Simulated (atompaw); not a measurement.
# Plane-wave convergence, PAW (atompaw) potential for neptunium

neptunium, PAW, made with atompaw 4.2.0.5 (PBE, scalar-relativistic). Core [Xe] 4f14 5d10, reference 5f4 6s2 6p6 6d1 7s1.75 7p0 (charge +0.25). Waves: 6s (bound): rc 2.00 bohr; 7s (bound): rc 1.95 bohr; 6p (bound): rc 1.90 bohr; 7p (bound, empty): rc 2.85 bohr; 6d (bound): rc 3.00 bohr; 6d channel at 0.2 Ry: rc 3.00 bohr; 5f (bound): rc 1.45 bohr; 5f channel at -0.1 Ry: rc 3.00 bohr. Local part: bessel scheme, radius 2.40 bohr. Core correction: smooth core density matched at 1.90 bohr. Augmentation charge: sinc compensation charge, radius 2.95 bohr; PAW radius 3.00 bohr; waves and projectors: custom rrkj gramschmidtortho.

The pseudo-atom Hamiltonian at the reference potential is diagonalised in spherical Bessel functions j_l(qr) that vanish at 20 bohr, with q² up to the cutoff. All-electron valence levels (Ry): 6s -3.7774, 7s -0.4062, 6p -1.8692, 7p -0.1561, 6d -0.2634, 5f -0.4192.

Problem. How do the lowest levels (Ry) of each channel move with the cutoff, and are there ghosts?

Solution.

```
cutoff (Ry)     s #1     s #2     p #1     p #2     d #1    d #2     f #1  Σ f·Δε (mRy)
          8  -3.7393  -0.4032  -1.8409  -0.1369  -0.2590  0.0059   0.0554        2154.3
         18  -3.7771  -0.4061  -1.8677  -0.1559  -0.2634  0.0055  -0.2464         700.9
         35  -3.7774  -0.4062  -1.8691  -0.1561  -0.2634  0.0055  -0.3658         214.7
         55  -3.7774  -0.4062  -1.8692  -0.1561  -0.2634  0.0055  -0.4097          38.6
         90  -3.7774  -0.4062  -1.8692  -0.1561  -0.2634  0.0055  -0.4185           3.0
        140  -3.7774  -0.4062  -1.8692  -0.1561  -0.2634  0.0055  -0.4192           0.5
        400  -3.7774  -0.4062  -1.8692  -0.1561  -0.2634  0.0055  -0.4193           0.0
```

Result: no extra level below or beside the all-electron valence levels (s, p, d, f tested); 10 mRy is reached at 70 Ry and 1 mRy at 110 Ry.

Time and hardware: the atompaw run behind this took 10 s on one thread (processor not recorded).
